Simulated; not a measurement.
Program: an electronic-structure code.

Input:

```yaml
crystal:
  lattice:
    - [6.738664, 0.0, 0.0]
    - [0.0, 6.738664, 0.0]
    - [0.0, 0.0, 6.738664]
  atoms:
    - { symbol: O, position: [0.77778769, 0.90152697, 0.67204565] }
    - { symbol: H, position: [0.80839602, 1.04491453, 0.62375638] }
    - { symbol: H, position: [0.75535754, 0.82211892, 0.53790729] }
    - { symbol: O, position: [0.21708098, 0.42474441, 0.98099618] }
    - { symbol: H, position: [0.25490138, 0.43955183, 0.84076465] }
    - { symbol: H, position: [0.08572903, 0.4980887, 0.97844039] }
    - { symbol: O, position: [0.42909624, 0.43630793, 0.43080373] }
    - { symbol: H, position: [0.30768558, 0.4949046, 0.38580186] }
    - { symbol: H, position: [0.45362543, 0.32385156, 0.35141858] }
    - { symbol: O, position: [0.06619832, 1.04784542, -0.00151935] }
    - { symbol: H, position: [0.13217446, 1.18461261, 0.0178275] }
    - { symbol: H, position: [0.09227357, 0.97873032, 0.13479131] }
    - { symbol: O, position: [0.41386974, 0.0140163, 0.7931573] }
    - { symbol: H, position: [0.47283007, 0.08962605, 0.90910325] }
    - { symbol: H, position: [0.5291673, -0.0575413, 0.73897476] }
    - { symbol: O, position: [0.82182323, 0.55137487, 0.87602595] }
    - { symbol: H, position: [0.82817847, 0.48877553, 0.75057015] }
    - { symbol: H, position: [0.81470772, 0.69360242, 0.85305731] }
    - { symbol: O, position: [0.68194987, 0.72177213, 0.35086949] }
    - { symbol: H, position: [0.57914807, 0.81770033, 0.30922928] }
    - { symbol: H, position: [0.59584204, 0.61070771, 0.38209174] }
    - { symbol: O, position: [0.59891857, 0.18929774, 0.10097181] }
    - { symbol: H, position: [0.73648828, 0.16128013, 0.0960951] }
    - { symbol: H, position: [0.59364631, 0.33049449, 0.06321107] }
    - { symbol: Mg, position: [0.12781711, 0.99842026, 0.70454452] }
    - { symbol: Cl, position: [1.16698541, 0.82253207, 0.39613603] }
    - { symbol: Cl, position: [0.94073568, 0.28397805, 0.54412158] }
basis:
  ecutwfc: 420.0
kpoints:
  mp_grid: { grid: [1, 1, 1] }
hamiltonian:
  xc: pbe
  dispersion: d3bj
scf:
  occupations: { method: fermi_dirac, width: 0.02 }
  lower_state_search: "off"
  max_iter: 99
md:
  timestep: 0.5
  n_steps: 25
  ensemble: nvt_langevin
  temperature: 250.0
  initial_velocities: maxwell_boltzmann
  seed: 725838
  friction: 0.02
  temperature_schedule: [{ n_steps: 500, end_temperature: 100.0 }]
```

Command:

```bash
$ dft run input.yaml --threads 1 --pin off --max-ram 3072MiB --backend cpu --events-out ev --progress --plain --runs-dir out
```

**Question.** Does this input run?

**Answer.** The input was rejected before any iteration.

```
Error: invalid value for `md.temperature_schedule`: takes 500 steps (the sum of its n_steps), more than the run's md.n_steps: 25 — raise that, or shorten the schedule
```

A run of the PBE-D3(BJ) dynamics calculation behind this (27 atoms in its input) lasted 0.08 s of wall time on one thread of Intel Xeon Platinum 8559C (Emerald Rapids). The host was shared with other jobs. The program was a development build.
